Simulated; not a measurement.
Relaxation of CH$_{5}$BF$_{2}$OS (11 atoms, charge 0, multiplicity 1), to a largest force component of 0.03 eV/Å in at most 50 steps.

The calculation used RKS PBE/def2-SVP.

```xyz
11
Properties=species:S:1:pos:R:3
B -0.531 -1.046 0.404
S 2.397 -0.001 1.120
F -0.367 -1.928 -0.583
F -0.576 -1.459 1.665
H 1.336 0.798 0.833
O -0.778 0.337 0.142
C -0.827 0.790 -1.210
H 1.878 -0.285 2.344
H -1.777 0.494 -1.701
H 0.020 0.404 -1.817
H -0.775 1.896 -1.198
```

Q: Where does it end, and by what steps?

A: It converged. The force dipped under the threshold on the way, but the program's further checks kept it going. After 28 steps the energy has fallen by 0.132 eV; H9 moved furthest, 0.81 Å.

```json
{"step": "0", "energy less start (eV)": "0.0000", "largest force component (eV/Å)": "2.114", "accepted": "yes"}
{"step": "1", "energy less start (eV)": "-0.0740", "largest force component (eV/Å)": "1.296", "accepted": "yes"}
{"step": "2", "energy less start (eV)": "-0.0963", "largest force component (eV/Å)": "0.497", "accepted": "yes"}
{"step": "3", "energy less start (eV)": "-0.1036", "largest force component (eV/Å)": "0.207", "accepted": "yes"}
{"step": "4", "energy less start (eV)": "-0.1087", "largest force component (eV/Å)": "0.272", "accepted": "yes"}
{"step": "5", "energy less start (eV)": "-0.1122", "largest force component (eV/Å)": "0.159", "accepted": "yes"}
{"step": "6", "energy less start (eV)": "-0.1147", "largest force component (eV/Å)": "0.202", "accepted": "yes"}
{"step": "7", "energy less start (eV)": "-0.1172", "largest force component (eV/Å)": "0.138", "accepted": "yes"}
{"step": "8", "energy less start (eV)": "-0.1196", "largest force component (eV/Å)": "0.079", "accepted": "yes"}
{"step": "9", "energy less start (eV)": "-0.1204", "largest force component (eV/Å)": "0.151", "accepted": "yes"}
{"step": "10", "energy less start (eV)": "-0.1207", "largest force component (eV/Å)": "0.125", "accepted": "yes"}
{"step": "11", "energy less start (eV)": "-0.1217", "largest force component (eV/Å)": "0.031", "accepted": "yes"}
{"step": "12", "energy less start (eV)": "-0.1219", "largest force component (eV/Å)": "0.065", "accepted": "yes"}
{"step": "13", "energy less start (eV)": "-0.1226", "largest force component (eV/Å)": "0.030", "accepted": "yes"}
{"step": "14", "energy less start (eV)": "-0.1230", "largest force component (eV/Å)": "0.065", "accepted": "yes"}
{"step": "15", "energy less start (eV)": "-0.1235", "largest force component (eV/Å)": "0.042", "accepted": "yes"}
{"step": "16", "energy less start (eV)": "-0.1255", "largest force component (eV/Å)": "0.084", "accepted": "yes"}
{"step": "17", "energy less start (eV)": "-0.1244", "largest force component (eV/Å)": "0.249", "accepted": "no"}
{"step": "18", "energy less start (eV)": "-0.1262", "largest force component (eV/Å)": "0.134", "accepted": "yes"}
{"step": "19", "energy less start (eV)": "-0.1281", "largest force component (eV/Å)": "0.121", "accepted": "yes"}
{"step": "20", "energy less start (eV)": "-0.1289", "largest force component (eV/Å)": "0.090", "accepted": "yes"}
{"step": "21", "energy less start (eV)": "-0.1301", "largest force component (eV/Å)": "0.066", "accepted": "yes"}
{"step": "22", "energy less start (eV)": "-0.1306", "largest force component (eV/Å)": "0.078", "accepted": "yes"}
{"step": "23", "energy less start (eV)": "-0.1311", "largest force component (eV/Å)": "0.082", "accepted": "yes"}
{"step": "24", "energy less start (eV)": "-0.1308", "largest force component (eV/Å)": "0.120", "accepted": "no"}
{"step": "25", "energy less start (eV)": "-0.1318", "largest force component (eV/Å)": "0.030", "accepted": "yes"}
{"step": "26", "energy less start (eV)": "-0.1322", "largest force component (eV/Å)": "0.022", "accepted": "yes"}
{"step": "27", "energy less start (eV)": "-0.1323", "largest force component (eV/Å)": "0.043", "accepted": "yes"}
{"step": "28", "energy less start (eV)": "-0.1324", "largest force component (eV/Å)": "0.021", "accepted": "yes"}
```

```xyz
11
Properties=species:S:1:pos:R:3
B -0.679 -0.901 0.483
S 2.440 -0.133 0.906
F -0.519 -1.894 -0.399
F -0.690 -1.209 1.786
H 1.837 1.045 1.226
O -0.922 0.378 0.117
C -0.841 0.778 -1.245
H 1.828 -0.759 1.948
H -1.193 -0.017 -1.935
H 0.209 1.031 -1.507
H -1.470 1.681 -1.380
```

Whether the end is a true minimum wasn't checked by a vibrational analysis.

The run took 34 s on 2 threads of Intel(R) Xeon(R) 6975P-C (Granite Rapids), on a shared host, peak memory 0.2 GiB.
